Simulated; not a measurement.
System: C3H9GeI (charge 0, singlet). SMILES: [CH3][Ge]([CH3])([CH3])[I]
Geometry: optimised at B3LYP-D3(BJ)/def2-TZVP.

Wanted: atomisation energy (electronic, to ground-state atoms), in kcal/mol. Valence correlation only, unless marked. UHF or UKS for open shells. Spin-orbit coupling is left out. Frozen are the shells of the preceding noble gas and the d and f shells that filled before the atom's block. In def2 rows, elements after Kr have scalar-relativistic effective core potentials. STO-3G rows are all-electron and non-relativistic. The coupled-cluster limit lacks core correlation, which all-electron functionals hold. Basis-set limits of correlation are two-point, X^-3; Hartree-Fock from the larger set. The bracket is a focal-point correction in the basis named.

| level | program | atomisation energy (kcal/mol) |
|---|---|---|
| r2SCAN/def2-TZVPD | unnamed code | 1192.4 |
| r2SCAN0-D4/def2-TZVPD | unnamed code + dftd4 | 1185.6 |
| HSE06/def2-TZVPD | unnamed code | 1189.0 |
| CAM-B3LYP-D3(BJ)/def2-TZVPD | unnamed code + dftd3 | 1191.7 |
| CAM-B3LYP-D4/def2-TZVPD | unnamed code + dftd4 | 1191.4 |
| LC-wPBE-D4/def2-TZVPD | unnamed code + dftd4 | 1192.0 |
| B2PLYP-D3(BJ)/def2-TZVPD | unnamed code + dftd3 | 1178.8 |
| MP2/STO-3G | unnamed code | 1303.0 |
| MP2/def2-SVP | unnamed code | 1136.0 |
| MP2/def2-TZVPP | unnamed code | 1173.0 |
| MP2/def2-QZVPPD | unnamed code | 1188.4 |
| RI-MP2/def2-TZVPPD | unnamed code | 1175.2 |
| RI-MP2/def2-QZVPP | unnamed code | 1187.8 |
| RI-MP2/CBS(def2-TZVPP,def2-QZVPP) | unnamed code | 1198.8 |
| SCS-MP2/def2-SVPD | unnamed code | 1144.6 |
| SCS-MP2/def2-QZVPPD | unnamed code | 1188.5 |
| CCSD/def2-SVP | unnamed code | 1123.0 |
| CCSD/def2-QZVPPD | unnamed code | 1166.0 |
| RI-MP2/CBS(def2-TZVPP,def2-QZVPP)+[CCSD(T)-MP2]/def2-TZVPP | unnamed code | 1192.1 |
| RI-MP2/CBS(def2-TZVPP,def2-QZVPP)+[CCSD(T)-MP2]/def2-QZVPP | unnamed code | 1191.6 |
| CCSD(T)/CBS(def2-TZVPPD,def2-QZVPPD) | unnamed code | 1190.5 |
